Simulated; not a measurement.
Reactions of CH₆BFOSi (`CB(F)O[SiH3]`).

Program: an electronic-structure code. Geometries: PBE0-D4/def2-TZVP. ΔE: electronic, gas phase. CCSD(T)/CBS adds triple-zeta CCSD(T) − MP2 to the extrapolated MP2 energy (def2 sets, frozen cores). This one scheme is used for every species. Functionals use def2-TZVPP. Elements past krypton have def2 core potentials. For Ga, Ge, Mg, Se, Sn, Te outer-core shells are correlated without core-valence functions, which leaves a few kJ/mol of doubt a bond. Scalar relativity is left out up to krypton. One conformer a species, not always the lowest. Close contacts that the SMILES don't draw, and that count in the energies: S···B 2.43 Å in `CB(F)C(O)S`.

```json
{"reaction": "`CB(F)O[SiH3]` + `CC[TeH]` → `CC[Te][SiH3]` + `CB(O)F`", "CCSD(T)/CBS(def2) (kJ/mol)": "24"}
{"reaction": "`CB(F)O[SiH3]` + `S[Si]S` → `FB(S)O[SiH3]` + `C[Si]S`", "CCSD(T)/CBS(def2) (kJ/mol)": "?"}
{"reaction": "`CB(F)O[SiH3]` + `[OH][GaH][SH]` → `CBF` + `[OH][Ga]([SH])[O][SiH3]`", "CCSD(T)/CBS(def2) (kJ/mol)": "76"}
{"reaction": "`CB(F)O[SiH3]` + `C[O][Sn]([OH])([Cl])[Cl]` → `COB(F)O[SiH3]` + `[CH3][Sn]([OH])([Cl])[Cl]`", "CCSD(T)/CBS(def2) (kJ/mol)": "-106"}
{"reaction": "`CB(F)O[SiH3]` + `OC(S)[SiH2]F` → `CB(F)C(O)S` + `F[SiH2]O[SiH3]`", "CCSD(T)/CBS(def2) (kJ/mol)": "?"}
{"reaction": "`CB(F)O[SiH3]` + H–F → `CB(F)F` + silanol", "CCSD(T)/CBS(def2) (kJ/mol)": "-9"}
{"reaction": "`CB(F)O[SiH3]` + `[CH3][Ge][OH]` → `CB(C)F` + `[OH][Ge][O][SiH3]`", "CCSD(T)/CBS(def2) (kJ/mol)": "8"}
{"reaction": "`CB(F)O[SiH3]` + `FC1NCO1` → `FC1OCN1[SiH3]` + `CB(O)F`", "CCSD(T)/CBS(def2) (kJ/mol)": "36"}
{"reaction": "`CB(F)O[SiH3]` + `C[S][Mg][Cl]` → `CB(Cl)O[SiH3]` + `C[S][Mg][F]`", "CCSD(T)/CBS(def2) (kJ/mol)": "?"}
{"reaction": "`CB(F)O[SiH3]` + `C[Se][BH][AlH2]` → `C[Se]B(C)F` + `[AlH2][BH]O[SiH3]`", "CCSD(T)/CBS(def2) (kJ/mol)": "64"}
```

(1) Fill in the missing values. (Estimate.)

Largest T1 diagnostic: 0.015, for `S[Si]S`.

## Answers

(1) Computed: `CB(F)O[SiH3]` + `S[Si]S` → `FB(S)O[SiH3]` + `C[Si]S`: +51.5 kJ/mol; `CB(F)O[SiH3]` + `OC(S)[SiH2]F` → `CB(F)C(O)S` + `F[SiH2]O[SiH3]`: +7.6 kJ/mol; `CB(F)O[SiH3]` + `C[S][Mg][Cl]` → `CB(Cl)O[SiH3]` + `C[S][Mg][F]`: +75.0 kJ/mol.

Wall-clock times of runs on species here (2 to 12 atoms): PBE0-D4/def2-TZVPP single point (30 runs), 0.15 to 6 s each on 2 to 4 threads, plus one NVIDIA H100 GPU for one of the runs; PBE0-D4/def2-TZVP relaxation (30 runs), 0.76 s to 2.3 min each on 2 to 4 threads, plus one NVIDIA H100 GPU for one of the runs; CCSD(T)/def2-TZVPP single point (30 runs), 0.25 s to 8.1 min each on 2 to 4 threads, plus one NVIDIA H100 GPU for 2 of the runs; PBE0-D4/def2-TZVP vibrational analysis (25 runs), 1.2 s to 5.4 min each on 2 to 4 threads. They ran on various AMD EPYC, Arm Neoverse and Intel Xeon processors (where recorded). Some hosts and some GPUs were shared with other jobs. The program was a development build.
